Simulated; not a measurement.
Am58+, 37 electrons, occupied as [Kr] 4d1 (the NIST ground configuration). Calculated with a radial shooting solver on a logarithmic mesh with Libxc functionals: scalar-relativistic Kohn-Sham, LDA (Slater exchange, VWN5 correlation), spin-polarised, spherical densities, finite nucleus; open shells are filled with parallel spins first (spin-orbit coupling, left out, can overturn this in heavy ions); Fermi nuclear charge, rms radius 5.9048 fm.

Normalised radial functions P(r) = r R(r), r in bohr:

r	3d up	3d down
0.002114	0.0009	0.0009
0.002384	0.0012	0.0012
0.002709	0.0017	0.0017
0.003079	0.0024	0.0024
0.003472	0.0033	0.0033
0.003946	0.0046	0.0046
0.004485	0.0064	0.0064
0.005097	0.0090	0.0090
0.005747	0.0122	0.0122
0.006531	0.0170	0.0170
0.007423	0.0237	0.0237
0.00837	0.0322	0.0322
0.009513	0.0445	0.0445
0.01081	0.0613	0.0613
0.01219	0.0824	0.0824
0.01385	0.1126	0.1126
0.01575	0.1528	0.1528
0.0179	0.2061	0.2061
0.02018	0.2710	0.2710
0.02293	0.3597	0.3597
0.02607	0.4728	0.4728
0.02939	0.6045	0.6045
0.0334	0.7760	0.7760
0.03796	0.9816	0.9816
0.0428	1.2055	1.2055
0.04865	1.4741	1.4740
0.05529	1.7652	1.7652
0.06284	2.0649	2.0648
0.07085	2.3353	2.3353
0.08053	2.5879	2.5879
0.09153	2.7748	2.7749
0.1032	2.8648	2.8649
0.1173	2.8479	2.8481
0.1333	2.7037	2.7039
0.1503	2.4573	2.4575
0.1708	2.0982	2.0984
0.1942	1.6790	1.6789
0.2207	1.2487	1.2483
0.2488	0.8777	0.8772
0.2828	0.5505	0.5500
0.3214	0.3108	0.3104
0.3624	0.1631	0.1629
0.4118	0.0720	0.0718
0.4681	0.0272	0.0272
0.5278	0.0093	0.0093
0.5998	0.0025	0.0025
0.6817	0.0005	0.0005
0.7748	0.0001	0.0001
0.8736	0.0000	0.0000
0.9929	0.0000	0.0000
1.128	0.0000	0.0000
1.272	0.0000	0.0000
1.446	0.0000	0.0000

3d up: eigenvalue -7124.6 eV, 0 radial nodes, <r> = 0.130 bohr, 90 % of the charge inside 0.200 bohr. 3d down: eigenvalue -7123.1 eV, 0 radial nodes, <r> = 0.130 bohr, 90 % of the charge inside 0.200 bohr.

The run behind this took 0.18 s (wall time) on one thread (processor not recorded).
